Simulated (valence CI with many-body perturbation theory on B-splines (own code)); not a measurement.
Ac XXXIX: one-electron terms

Computed by configuration interaction combined with many-body perturbation theory (CI+MBPT): five valence electrons over a frozen Dirac-Fock core [Kr] 4d10, radial functions for each j: 7 s, 7 p, 7 d, 7 f, 4 g, 2 h, with the one-electron correlation potential Σ1 (screened to all orders), the two-electron term Σ2, the three-electron term Σ3, Breit, model QED; selected single and double excitations, second order for the rest, scaled by the run's own slope (own B-spline code, finite nucleus).

The last digits are not significant, and no measured levels were compared; by estimate large intervals hold to a few tenths of a per cent, small ones and those within an open d or f shell to about a per cent. Among the levels kept, up to 950 cm⁻¹ of a level comes from second order outside the variational space, and about a tenth of that is noise between levels of different J, which matters for small intervals. Only levels of the ground parity were solved; by the run's estimate the other parity begins above the list, which can be wrong where configurations are misplaced.

These are the spectroscopic orbitals of the CI (the correlating ones are not listed), shaped by the core and the other valence electrons. h is the expectation value of the core's Dirac-Fock operator, without the valence repulsion; Σ1 is computed up to l = 3 at one energy for each symmetry, that of its lowest orbital but kept below the first core excitation, so for empty shells it is not the orbital's own correlation shift; Breit and QED include the response of the core.

| Orbital | h (hartree) | Σ1 (cm⁻¹) | Breit (cm⁻¹) | QED (cm⁻¹) | ⟨r⟩ (bohr) |
| --- | --- | --- | --- | --- | --- |
| 5s1/2 | -57.469 | -20594 | 8767 | 6874 | 0.5931 |
| 6s1/2 | -36.505 | -7010 | 4285 | 3397 | 0.9367 |
| 7s1/2 | -25.322 | -3490 | 2443 | 1973 | 1.353 |
| 5p1/2 | -54.888 | -19379 | 13128 | 596 | 0.6038 |
| 6p1/2 | -35.174 | -7061 | 6818 | 316 | 0.9512 |
| 7p1/2 | -24.531 | -3558 | 3895 | 185 | 1.377 |
| 5p3/2 | -51.629 | -15154 | 6789 | 994 | 0.6452 |
| 6p3/2 | -33.509 | -6055 | 3637 | 537 | 1.000 |
| 7p3/2 | -23.559 | -3159 | 2403 | 319 | 1.435 |
| 5d3/2 | -47.632 | -14958 | 5093 | -353 | 0.6582 |
| 6d3/2 | -31.379 | -6285 | 2848 | -190 | 1.028 |
| 7d3/2 | -22.29 | -3358 | 1717 | -113 | 1.478 |
| 5d5/2 | -46.967 | -14081 | 3267 | -82.5 | 0.6689 |
| 6d5/2 | -31.029 | -5979 | 1812 | -41.3 | 1.041 |
| 7d5/2 | -22.081 | -3207 | 1114 | -23.4 | 1.493 |
| 4f5/2 | -71.61 | -32017 | 3579 | -1184 | 0.3250 |
| 5f5/2 | -42.343 | -14665 | 1645 | -357 | 0.6680 |
| 4f7/2 | -71.136 | -30961 | 221 | -839 | 0.3286 |
| 5f7/2 | -42.161 | -14321 | 445 | -239 | 0.6716 |
| 5g7/2 | -38.183 |  | -127 | -120 | 0.6498 |
| 5g9/2 | -38.139 |  | -515 | -81.5 | 0.6511 |

Among the shells of the start configuration 4f5, Σ1 is largest in size for 4f5/2, where it is 0.20 % of h.

Lowest root of each symmetry, sizes in configuration state functions:

```csv
J,Parity,Roots,Reference,Variational,Second order,Change by selected CI (cm⁻¹),Change by second order (cm⁻¹)
1/2,odd,10,47,26466,88775,-10712,-16
3/2,odd,21,88,26203,45745,-10606,-265
5/2,odd,27,114,25668,217607,-11013,-321
7/2,odd,30,125,23892,214291,-9813,-506
9/2,odd,29,121,23589,89587,-9653,-724
11/2,odd,26,106,23531,82509,-9972,-679
13/2,odd,20,81,23003,68857,-9973,-689
15/2,odd,16,59,24486,49566,-9955,-466
17/2,odd,9,36,24145,31358,-9501,-146
19/2,odd,5,20,24323,14410,-9577,-47
21/2,odd,3,9,21182,3859,-9520,-3
23/2,odd,1,3,10652,4031,-9445,-5
```

The run behind this took 5.4 min (wall time) on one thread of Intel Xeon at 2.3 GHz. The host was shared with other jobs.
